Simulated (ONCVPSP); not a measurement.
## Building the ONCV potential for sulfur (PBEsol, scalar-relativistic).

The input file (ONCVPSP 4.0.1):

```
# ATOM AND REFERENCE CONFIGURATION
# atsym  z   nc   nv     iexc    psfile
  S 16.00    3    2  -116133      upf
#
#   n    l    f
    1    0    2.00
    2    0    2.00
    2    1    6.00
    3    0    2.00
    3    1    4.00
#
# PSEUDOPOTENTIAL AND OPTIMIZATION
# lmax
    2
#
#   l,   rc,      ep,       ncon, nbas, qcut
    0    1.35    0.00    4    8    3.70
    1    1.50    0.00    4    7    5.80
    2    1.45    0.03    4    8    5.60
#
# LOCAL POTENTIAL
# lloc, lpopt,  rc(5),   dvloc0
    4    5    1.00    0.00
#
# VANDERBILT-KLEINMAN-BYLANDER PROJECTORs
# l, nproj, debl
    0    3    3.20
    1    2    0.50
    2    2    2.80
#
# MODEL CORE CHARGE
# icmod, fcfact, rcfact
    1    0.30    0.00
#
# LOG DERIVATIVE ANALYSIS
# epsh1, epsh2, depsh
   -2.00    5.00    0.02
#
# OUTPUT GRID
# rlmax, drl
    6.00    0.01
#
# TEST CONFIGURATIONS
# ncnf
    4
# nvcnf
#   n    l    f
    2
    3    0    2.00
    3    1    3.00
#
    2
    3    0    2.00
    3    1    2.00
#
    2
    3    0    2.00
    3    1    1.00
#
    2
    3    0    1.00
    3    1    5.00
#
```

Command:

```bash
oncvpsp.x < S.dat > S.out
```

Output (shortened: citation, most of the input echo, consistency checks and plot data are left out):

```
ONCVPSP  (Optimized Norm-Conservinng Vanderbilt PSeudopotential)
scalar-relativistic version 4.0.1

#   n    l    f        energy (Ha)
    1    0    2.00    -8.8262478E+01
    2    0    2.00    -7.7629830E+00
    2    1    6.00    -5.7445831E+00
    3    0    2.00    -6.3187900E-01
    3    1    4.00    -2.5645142E-01

Reference configufation results
  iterations    23
  all-electron total energy (Ha)   -3.98405760D+02

Begin loop to  construct optimized pseudo wave functions
and semi-local pseudopoentials for all angular momenta

   Wellstate for l =  0  n =  5
     eigenvalue =   2.5681
     asymptotic potential =   3.0681
     half-point radius =  3.2141

   Wellstate for l =  0  n =  6
     eigenvalue =   5.7681
     asymptotic potential =   6.2681
     half-point radius =  2.9522

Calculating optimized projector #   1

 for l=   0

    Fraction of norm inside rc  0.325314
    Optimizing pswf for qcut=   3.71 a_B^-1,  ecut=   6.87 Ha
    Residual kinetic energy error=  2.06D-02 Ha

    Energy error per electron        Cutoff
         Ha          eV             Ha
         0.01000     0.27211        8.92
         0.00100     0.02721       66.61
         0.00010     0.00272       91.70
         0.00001     0.00027      104.82

Calculating optimized projector #   2

 for l=   0

    Fraction of norm inside rc  0.088035
    Optimizing pswf for qcut=   3.71 a_B^-1,  ecut=   6.87 Ha
    Residual kinetic energy error=  6.90D-02 Ha

    Energy error per electron        Cutoff
         Ha          eV             Ha
         0.01000     0.27211       10.86
         0.00100     0.02721       48.01
         0.00010     0.00272      122.42
         0.00001     0.00027      143.37

Calculating optimized projector #   3

 for l=   0

    Fraction of norm inside rc  0.059550
    Optimizing pswf for qcut=   3.71 a_B^-1,  ecut=   6.87 Ha
    Residual kinetic energy error=  2.23D-01 Ha

    Energy error per electron        Cutoff
         Ha          eV             Ha
         0.01000     0.27211       29.48
         0.00100     0.02721      125.14
         0.00010     0.00272      162.84
         0.00001     0.00027      179.35

   Wellstate for l =  1  n =  4
     eigenvalue =   0.2435
     asymptotic potential =   0.7435
     half-point radius =  7.1705

Calculating optimized projector #   1

 for l=   1

    Fraction of norm inside rc  0.284627
    Optimizing pswf for qcut=   5.80 a_B^-1,  ecut=  16.84 Ha
    Residual kinetic energy error=  5.06D-05 Ha

    Energy error per electron        Cutoff
         Ha          eV             Ha
         0.01000     0.27211        4.06
         0.00100     0.02721        7.75
         0.00010     0.00272       15.48
         0.00001     0.00027       30.38

Calculating optimized projector #   2

 for l=   1

    Fraction of norm inside rc  0.078130
    Optimizing pswf for qcut=   5.80 a_B^-1,  ecut=  16.84 Ha
    Residual kinetic energy error=  4.79D-05 Ha

    Energy error per electron        Cutoff
         Ha          eV             Ha
         0.01000     0.27211        3.51
         0.00100     0.02721        5.38
         0.00010     0.00272       13.33
         0.00001     0.00027       72.75

   Wellstate for l =  2  n =  3
     eigenvalue =   0.0300
     asymptotic potential =   0.5300
     half-point radius = 59.1482

   Wellstate for l =  2  n =  5
     eigenvalue =   2.8300
     asymptotic potential =   3.3300
     half-point radius =  3.4689

Calculating optimized projector #   1

 for l=   2

    Fraction of norm inside rc  0.000215
    Optimizing pswf for qcut=   5.61 a_B^-1,  ecut=  15.72 Ha
    Residual kinetic energy error=  4.61D-06 Ha

    Energy error per electron        Cutoff
         Ha          eV             Ha
         0.01000     0.27211        0.02
         0.00100     0.02721        0.66
         0.00010     0.00272        6.01
         0.00001     0.00027       13.24

Calculating optimized projector #   2

 for l=   2

    Fraction of norm inside rc  0.135709
    Optimizing pswf for qcut=   5.61 a_B^-1,  ecut=  15.72 Ha
    Residual kinetic energy error=  4.49D-02 Ha

    Energy error per electron        Cutoff
         Ha          eV             Ha
         0.01000     0.27211       20.33
         0.00100     0.02721       41.46
         0.00010     0.00272       84.08
         0.00001     0.00027      123.35

Construct Vanderbilt / Kleinmman-Bylander projectors

B matrix Hermiticity error, ll=   0
   1   2   -1.9544E-04
   1   3    3.6487E-04
   2   3    1.4548E-04

  Orthonormal projector coefficients  1.0014E+03  1.1459E+01  2.0783E+00

B matrix Hermiticity error, ll=   1
   1   2    1.5135E-05

  Orthonormal projector coefficients  5.9118E+00  2.2191E+00

B matrix Hermiticity error, ll=   2
   1   2   -2.8829E-06

  Orthonormal projector coefficients -8.4069E+00 -4.0340E+00

Model core correction analysis
  based on d2Exc/dn_idn_j

d2excae - all-electron derivatives

   -1.957938D-02   -1.255394D-02
   -1.289577D-02   -8.375288D-03

d2excps - pseudofunction derivatives with no core correction

   -2.225667D-02   -1.431908D-02
   -1.463196D-02   -9.633130D-03

rms 2nd derivative error    1.928739E-03

Polynomial model core charge

d2excps - pseudofunction derivatives with core correction

   -1.946097D-02   -1.280182D-02
   -1.314372D-02   -8.673592D-03

rms 2nd derivative error    2.376605E-04

Pseudoatom total energy  -10.106350

Diagnostic tests using Vanderbilt-Kleinman-Bylander pseudopotentials
  1 or more projectors used as specified by nproj input data

   l    rcore       rmatch      e in        delta e   norm test  slope test

   0   1.3559560   1.3971258  -0.6318790  -0.0000048   1.0000441   0.9997843
   0   1.3559560   1.3971258   2.5681210   0.0000030   1.0002567   1.0002567
   0   1.3559560   1.3971258   5.7681210   0.0000900   1.0003807   1.0003807

   1   1.5011057   1.5466825  -0.2564514   0.0000002   1.0000296   0.9999791
   1   1.5011057   1.5466825   0.2435486   0.0000050   1.0001045   1.0001045

   2   1.4568719   1.5011057   0.0300000   0.0000099   1.0000489   1.0000489
   2   1.4568719   1.5011057   2.8300000  -0.0000019   1.0002193   1.0002193

 Testing for bound ghosts
   n   l    E NL Schr. Eq   E Basis Diag.   E Cutoff

   1   0       -0.631884       -0.620550    188.61

   2   1       -0.256451       -0.236161     97.89

 Testing for highly-localized positive-energy ghosts
       l    <radius>/rc     E Basis Diag.   E Cutoff

       0        0.492187        9.439837    188.61  WARNING - GHOST(+)

       0        0.838799      125.839624    188.61  WARNING - GHOST(+)

       0        0.638086     1077.679937    188.61  WARNING - GHOST(+)

Test configuration 0

   n   l     f        eae           eps        diff
   1   0  2.0000  -88.26247830
   2   0  2.0000   -7.76298304
   2   1  6.0000   -5.74458307
   3   0  2.0000   -0.63187900   -0.63188383   -4.83D-06
   3   1  4.0000   -0.25645142   -0.25645119    2.28D-07

    Total energies and differences
      AE_ref= -3.98405760D+02  AE_tst= -3.98405760D+02  dif=  0.00D+00
      PS_ref= -1.01063498D+01  PS_tst= -1.01063498D+01  dif=  1.24D-14
      PSP excitation error= -1.24D-14

Test configuration 1

   n   l     f        eae           eps        diff
   1   0  2.0000  -88.70235913
   2   0  2.0000   -8.19387787
   2   1  6.0000   -6.17642025
   3   0  2.0000   -1.01275304   -1.01256718    1.86D-04
   3   1  3.0000   -0.61576760   -0.61556832    1.99D-04

    Total energies and differences
      AE_ref= -3.98405760D+02  AE_tst= -3.97974570D+02  dif=  4.31D-01
      PS_ref= -1.01063498D+01  PS_tst= -9.67519732D+00  dif=  4.31D-01
      PSP excitation error=  3.80D-05

Test configuration 2

   n   l     f        eae           eps        diff
   1   0  2.0000  -89.23418351
   2   0  2.0000   -8.70741313
   2   1  6.0000   -6.69178407
   3   0  2.0000   -1.44498303   -1.44415917    8.24D-04
   3   1  2.0000   -1.02662573   -1.02566883    9.57D-04

    Total energies and differences
      AE_ref= -3.98405760D+02  AE_tst= -3.97157223D+02  dif=  1.25D+00
      PS_ref= -1.01063498D+01  PS_tst= -8.85831229D+00  dif=  1.25D+00
      PSP excitation error=  5.00D-04

Test configuration 3

   n   l     f        eae           eps        diff
   1   0  2.0000  -89.84911961
   2   0  2.0000   -9.29321392
   2   1  6.0000   -7.28043621
   3   0  2.0000   -1.91719785   -1.91501175    2.19D-03
   3   1  1.0000   -1.47860805   -1.47595274    2.66D-03

    Total energies and differences
      AE_ref= -3.98405760D+02  AE_tst= -3.95907754D+02  dif=  2.50D+00
      PS_ref= -1.01063498D+01  PS_tst= -7.61048113D+00  dif=  2.50D+00
      PSP excitation error=  2.14D-03

Test configuration 4

   n   l     f        eae           eps        diff
   1   0  2.0000  -88.31604146
   2   0  2.0000   -7.81571756
   2   1  6.0000   -5.79673217
   3   0  1.0000   -0.65676117   -0.65695030   -1.89D-04
   3   1  5.0000   -0.27671312   -0.27670259    1.05D-05

    Total energies and differences
      AE_ref= -3.98405760D+02  AE_tst= -3.98027993D+02  dif=  3.78D-01
      PS_ref= -1.01063498D+01  PS_tst= -9.72847212D+00  dif=  3.78D-01
      PSP excitation error= -1.10D-04
```

The run took about 4 s on one core of a shared server CPU.
